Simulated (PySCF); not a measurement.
# Spinor energies of Bk(77+) (berkelium, charge +77)

Start: [Ar] 3d2; 3d3/2 filled at m_j = +1/2, +3/2. Calculated with PySCF 2.14 in an uncontracted even-tempered set (15 s from 31 bohr⁻², ratio 2.8; 13 p from 40 bohr⁻², ratio 2.8; 8 d from 40 bohr⁻², ratio 2.8; 3 f from 120 bohr⁻², ratio 3): generalised Hartree-Fock with the X2C-1e Hamiltonian and a Gaussian nucleus; one run each with spin-orbit coupling (SO) switched off, then screened by Boettger's factors.

| spinor shell | electrons | ε, spin-free (eV) | ε, screened SO (eV) | weight of nominal j (screened SO) | rms radius, screened SO (bohr) |
| --- | --- | --- | --- | --- | --- |
| 1s1/2 | 2 | -139093.9 | -138979.0 | 1.000 | 0.0140 |
| 2s1/2 | 2 | -31926.8 | -31887.1 | 1.000 | 0.0566 |
| 2p1/2 | 2 | -27287.8 | -31063.3 | 1.000 | 0.0471 |
| 2p3/2 | 4 | -27287.8 | -25990.0 | 1.000 | 0.0570 |
| 3s1/2 | 2 | -12347.7 | -12335.2 | 1.000 | 0.140 |
| 3p1/2 | 2 | -11012.3 | -12013.0 | 1.000 | 0.132 |
| 3p3/2 | 4 | -11012.3 | -10655.6 | 1.000 | 0.150 |
| 3d3/2 | 2 | -10139.4 | -10293.0 | 1.000 | 0.126 |

```tsv
quantity	spin-free	screened SO
E (hartree)	-24854.01094	-24983.40613
M_J	2	2
⟨J²⟩	8.000	6.002
⟨L²⟩	12.000	10.141
⟨S²⟩	2.000	1.663
```

Each row is a mean over spinors that exchange with the open shell spreads, by up to 50.089 eV (3p1/2).

Breit and QED terms are absent; they matter most for the inner s and p1/2 levels.

Densities and radii are taken from the X2C orbitals without a picture-change correction, which distorts them close to the nucleus.

Without spin-orbit coupling the j labels of p, d and f shells carry no meaning; the spin-free column gives the mean over the occupied spinors of each nl shell, and its ⟨J²⟩ belongs to a mixture of degenerate components.

Cost: of two timed runs behind this, the shorter needed 8 s of wall time and the longer 17 s, on one thread of Arm Neoverse N1. The hosts were shared with other jobs, which can slow a run. Work shared with other runs, such as the integrals, isn't counted.
